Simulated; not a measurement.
Results of a calculation; reference values are marked as such.
Exchange energies: the exact (Fock) value of the Kohn-Sham orbitals and density-functional approximations, in hartree. Species: Nd45+ [Ne] 3s2 3p3; Cn [Rn] 5f14 6d10 7s2; Rf2+ [Rn] 5f14 7s2. Level of theory: non-relativistic Kohn-Sham, PBE, spin-polarised, spherical densities, point nucleus (a radial shooting solver on a logarithmic mesh with Libxc functionals). Every spin shell is full or empty, so the densities are truly spherical. Functionals are evaluated on that one density, not self-consistently.

\begin{tabular}{lrrr}
functional & Nd45+ & Cn & Rf2+ \\ \hline
exact & -117.264 & -595.266 & -527.453 \\
LDA & -109.12 & -575.72 & -509.80 \\
B88 & -117.38 & -595.39 & -527.86 \\
PBE & -116.72 & -593.17 & -525.85 \\
OPTX & -117.87 & -608.65 & -539.19 \\
WC & -115.75 & -591.91 & -524.66 \\
SOGGA & -113.64 & -585.76 & -519.05 \\
EV93 & -118.15 & -591.60 & -524.58 \\
APBE & -117.90 & -596.17 & -528.61 \\
r2SCAN & -117.15 & -593.63 & -526.27 \\
MS2 & -117.10 & -591.06 & -523.98 \\
TASK & -113.89 & -585.65 & -518.85 \\
MVS & -116.92 & -595.29 & -527.65 \\
\end{tabular}

Timing: 3 timed runs behind this took 0.12 to 0.4 s of wall time each, on one thread (processor not recorded).
